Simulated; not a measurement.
Gas-phase electronic energies from the program, PBE0-D4/def2-TZVP geometries. CCSD(T)/CBS adds triple-zeta CCSD(T) − MP2 to the extrapolated MP2 energy (def2 sets, frozen cores). Functionals use def2-TZVPP. For Ge, Se outer-core shells are correlated without core-valence functions, which leaves a few kJ/mol of doubt a bond. Scalar relativity is left out up to krypton. One conformer a species, not always the lowest.

Reaction (formal exchange of groups at the Se–Ge bond): `[SiH3][Se][GeH3]` + `BC=C` → `B/C=C/[Se][SiH3]` + GeH₄

```tsv
level	ΔE (kJ/mol)
PBE0-D4	82.9
SCS-MP2/def2-TZVPP	85.6
CCSD(T)/def2-TZVPP	84.9
SCS-MP2/def2-QZVPP	87.4
```

(1) What does CCSD(T)/CBS give? (Estimate.)

Largest T1 diagnostic among the species: 0.012.

Answers

(1) Computed: +89.3 kJ/mol. The listed levels differ from it by -6.4, -3.7, -4.4, -1.9 kJ/mol.

In def2-TZVPP, CCSD(T) changes the Hartree–Fock value by −21.5 kJ/mol (the triples alone add −4.4 kJ/mol) and MP2 changes it by −22.6 kJ/mol. From PBE to PBE0 (25 % exact exchange), in def2-TZVPP and without D4, ΔE moves by +11.1 kJ/mol.

CCSD(T)/CBS has its own doubt, a few kJ/mol and more with outer-core shells, so smaller differences from it don't rank the levels.

Wall times of runs on species here (5 to 12 atoms): PBE0-D4/def2-TZVPP single point (4 runs), 0.7 to 5 s each; PBE0-D4/def2-TZVP vibrational analysis (3 runs), 17 to 96 s each. They ran on 2 to 4 threads of Arm Neoverse V2 or Intel Xeon Platinum 8581C (where recorded). Some hosts were shared, so the times are rough. The program was a development build.
